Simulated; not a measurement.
Values are calculated unless marked as measured or tabulated.
All-electron atom: Tc+ in [Kr] 4d5 5s0.75 5p0.25 (fractional occupations, a model configuration).

Code: a radial shooting solver on a logarithmic mesh with Libxc functionals. Model: scalar-relativistic Kohn-Sham, PBE, spin-polarised, spherical densities, finite nucleus; open shells are filled with parallel spins first (spin-orbit coupling, left out, can overturn this in heavy ions); Fermi nuclear charge, rms radius 4.4112 fm.

Energy parts (eV):
| part | energy |
|---|---|
| total | -116611.182 |
| kinetic | 120407.278 |
| electron-nucleus | -280720.954 |
| Hartree | 47192.108 |
| exchange-correlation | -3489.614 |

Orbitals (lengths in bohr, moments of r in powers of bohr; r(max) is where P^2 peaks):
orbital  occ.  eigenvalue (eV)   <1/r>      <r^4>   r(max)
1s up       1        -20875.27   44.70  6.520e-06  0.02228
1s down     1        -20875.26   44.70  6.520e-06  0.02228
2s up       1        -2984.822   10.08   0.001197   0.1262
2s down     1        -2984.185   10.09   0.001197   0.1262
2p up       3        -2672.122   9.793  0.0008579   0.1008
2p down     3        -2671.643   9.794  0.0008576   0.1008
3s up       1        -526.0348   3.480    0.06037   0.3723
3s down     1        -525.6940   3.479    0.06026   0.3724
3p up       3        -423.4171   3.312    0.06621   0.3657
3p down     3        -423.0311   3.311    0.06601   0.3658
3d up       5        -257.4149   3.082    0.07042   0.3114
3d down     5        -256.8190   3.082    0.06995   0.3116
4s up       1         -82.2261   1.286      2.458   0.9517
4s down     1         -78.9288   1.298      2.396   0.9465
4p up       3         -54.3356   1.144      3.972    1.026
4p down     3         -50.7386   1.155      3.888    1.019
4d up       5         -15.6146  0.8077      20.98    1.273
4d down     0         -11.7298  0.8053      23.29    1.259
5s up    0.75         -12.3431  0.4347      150.8    2.571
5p up    0.25          -7.5294  0.3415      397.2    3.160

The highest occupied level is 5p up at -7.529 eV. The configuration is held as typed, so some empty levels lie below it. The electron density at the nucleus is 1.023e+05 e/bohr^3 (large components only). The density falls to 0.001 e/bohr^3 at r = 4.22 bohr. The spin density at the nucleus is 9.35 e/bohr^3 (1s 0.02, 2s -1.13, 3s 0.61, 4s -3.62, 5s 13.47). Spin moment in Bohr magnetons: 6. Summed over all electrons, <r^2> = 43.49 bohr^2, which gives a Langevin (diamagnetic) susceptibility term of -34.4 x 10^-6 cm^3/mol.

Run time: the run behind this needed 0.26 s of wall time on one thread (processor not recorded).
